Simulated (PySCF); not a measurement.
Unknown compound

The spectra below were simulated for a compound C5H7Cl3.

¹H NMR (300 MHz, computed): δ 5.55 (br s, 1H), 5.34 (br s, 1H), 3.24 (s, 2H), 2.11 (s, 3H).

¹³C{¹H} NMR (computed): δ 148.5, 128.4, 122.9, 67.3, 26.8.

Equivalent nuclei averaged, in vacuum, no relativistic terms, a single conformation. Shielding tensors at PBE0/pcSseg-1 (GIAO); GFN2-xTB geometry; PySCF 2.14.0 with density-fitted response routines.

References, each an isolated molecule treated in the same way: TMS for ¹H (σ = 31.72 ppm) and ¹³C (σ = 186.93 ppm).

Q: Propose a structure and justify it.

A: 
1. Rings plus π bonds: 1 (no ring in the answer).
2. 5 carbon signals for 5 carbons: no two carbons are equivalent.
3. Carbon types of the structure: 2 × C, 2 × CH2, 1 × CH3, which accounts for all hydrogens.
4. δC 148.5: fully substituted alkene carbon; an sp2 carbon of a C=C bond.
5. δC 128.4: terminal =CH2 carbon; an sp2 carbon of a C=C bond.
6. δC 122.9: fully substituted sp3 carbon bonded to 3 Cl; 3 electronegative neighbours deshield it.
7. δC 67.3: allylic sp3 CH2.
8. δC 26.8: allylic methyl carbon; aliphatic region, no heteroatom directly attached.
9. δH 5.55, 5.34: hydrogen on a terminal =CH2 carbon; olefinic region.
10. δH 2.11: hydrogen on an allylic methyl carbon; allylic position.

Structure: `C(=C)(C)CC(Cl)(Cl)Cl`.

The shifts were computed for this structure.

Carbons that carry Cl, above all several Cl atoms, come out too deshielded, partly because spin–orbit coupling is missing. Shifts are as computed. Against solution values, carbons near 30 ppm lie about +3 ppm off and those near 130 ppm about +5 ppm; carbons on Cl a further +6 ppm. Of 1211 compounds with measured shifts, 218 miss one by over three times the rms of a fit or turn the order of signals round; such compounds aren't used in these exercises. No couplings were computed; multiplicities are counted from neighbouring protons, with m where these are inequivalent, close in shift, in a saturated or five-membered ring or joined by F or P, and br s for small geminal =CH2 splittings.

The PBE0/pcSseg-1 NMR shielding run behind this (15 atoms in its input) took 52 s of wall time on one thread of Arm Neoverse N1, with a peak memory of 0.9 GiB. The host was shared with other jobs.
